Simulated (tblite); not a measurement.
Species: C₅H₈O₂Si.
Structure used (GFN2-xTB), in Å, numbered top down from 1:
```
atom  x, y, z in Å
O1    -0.3028   -0.1177   -1.9111
Si2    0.5639   -0.0731   -0.5400
C3    -0.6162    0.3092    0.8542
C4    -1.9141    1.0097    0.5577
C5    -1.9223   -0.4327    0.9257
C6     2.0747   -1.1820   -0.2708
C7     2.7929   -0.0715   -0.4213
O8     1.9228    0.9652   -0.6842
H9     0.1323   -0.0672   -2.7601
H10   -0.1603    0.5449    1.8073
H11   -2.2755    1.7293    1.2767
H12   -2.1217    1.2700   -0.4675
H13   -2.1359   -1.1507    0.1506
H14   -2.2913   -0.7160    1.9001
H15    2.4040   -2.1735   -0.0367
H16    3.8419    0.1650   -0.3921
```

Computed values, GFN2-xTB/tblite, gas phase, harmonic and unscaled. Against measured fundamentals such values can be off by several per cent, at times by over 20. One conformer, not necessarily the lowest.

Harmonic wavenumbers (cm⁻¹): 28.1, 104.4, 121.1, 172.1, 191.5, 268.1, 298.8, 320.5, 417.2, 543.0, 599.1, 722.9, 738.9, 806.6, 817.5, 845.4, 847.2, 855.7, 921.0, 958.5, 1008.8, 1033.7, 1052.1, 1072.9, 1073.3, 1074.1, 1104.1, 1158.2, 1211.7, 1243.2, 1354.5, 1438.7, 1485.0, 1595.7, 3048.5, 3083.2, 3088.6, 3100.1, 3107.7, 3120.7, 3155.7, 3640.5.

A = 3650, B = 1214, C = 1142 MHz; mass 128.029 u (most abundant isotopes); point group C1, symmetry number 1.

Q: What is the zero-point energy?

A: ½Σν̃ = 26414 cm⁻¹ = 75.52 kcal/mol.

Q: What is S at 298.15 K and 1 bar for an ideal gas of classical rigid rotors and harmonic oscillators?

A: Translation 40.48, rotation 28.54, vibration 25.68: S = 94.7 cal/(mol K).

Q: And Cp and H(298.15 K) − H(0)?

A: Cp = 34.80 cal/(mol K), of which vibrations give 26.85 (their classical limit is 42 R = 83.5); H(298.15 K) − H(0) = 6.34 kcal/mol without the zero-point energy, 3.97 from vibrations.

Q: Blend soft modes into free rotors: weight 1/[1 + (100 cm⁻¹/ν̃)⁴] for the oscillator and the rest for a rotor with moment μB/(μ + B), μ = h/(8π²ν), B = 10⁻⁴⁴ kg m². What vibrational entropy results?

A: 23.46 cal/(mol K) in place of 25.68, which changes −T·S at 298.15 K by +0.66 kcal/mol.

Q: Which modes carry the vibrational entropy at 298.15 K?

A: 28.1 cm⁻¹: 5.96; 104.4 cm⁻¹: 3.37; 121.1 cm⁻¹: 3.08; 172.1 cm⁻¹: 2.41; 191.5 cm⁻¹: 2.21; 268.1 cm⁻¹: 1.61 cal/(mol K); the other 36 give 7.03 together.

Q: How do the functions run with temperature in this model?

A: 
| T (K) | S (cal/(mol K)) | Cp (cal/(mol K)) | H − H(0) (kcal/mol) | G − H(0) (kcal/mol) | ln q(vib) |
| --- | --- | --- | --- | --- | --- |
| 150 | 76.1 | 21.4 | 2.21 | -9.20 | 2.88 |
| 250 | 89.0 | 30.2 | 4.78 | -17.47 | 5.14 |
| 400 | 106.2 | 43.9 | 10.36 | -32.13 | 8.51 |
| 600 | 126.7 | 56.7 | 20.52 | -55.47 | 12.99 |
| 900 | 152.0 | 67.9 | 39.38 | -97.41 | 19.31 |

q(vib) and H(0) count from the zero-point level.

Hindered rotation and anharmonicity are outside this model. Other conformers, if any are populated, would add a mixing term that is left out. The structure is chiral; the term R ln 2 for an equal mix with its mirror image is left out.

Run time: the GFN2-xTB harmonic vibrations run behind this (16 atoms in its input) took 0.92 s on one thread of Arm Neoverse N1, with a peak memory of 0.18 GiB. The host was shared with other jobs.
